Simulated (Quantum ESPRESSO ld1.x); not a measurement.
Values are calculated unless marked as measured or tabulated.
Q: Coulomb parameter of the 5d shell of the tantalum ion Ta2+ in the model configuration [Xe] 4f14 5d1.5 6s1.5, as a second difference U = [E(n + 0.5) + E(n - 0.5) - 2 E(n)] / (0.5)^2 with all orbitals relaxed. "Bare": the charge of the atom changes with n. "Screened": the 6s shell takes up the change at fixed total charge, which measures U(5d,5d) + U(6s,6s) - 2 U(5d,6s). Code: ld1.x of Quantum ESPRESSO 7.5. Model: Dirac Kohn-Sham, PBE, spin-unpolarised, spherical densities, point nucleus; open shells are shared between the two j in proportion to 2j + 1. Estimate both.

A: U(bare) = 10.703 eV, U(screened by 6s) = 0.836 eV.

Timing: 5 timed runs behind this took 0.86 to 1.4 s of wall time each (median 1.3 s), on one thread (processor not recorded).
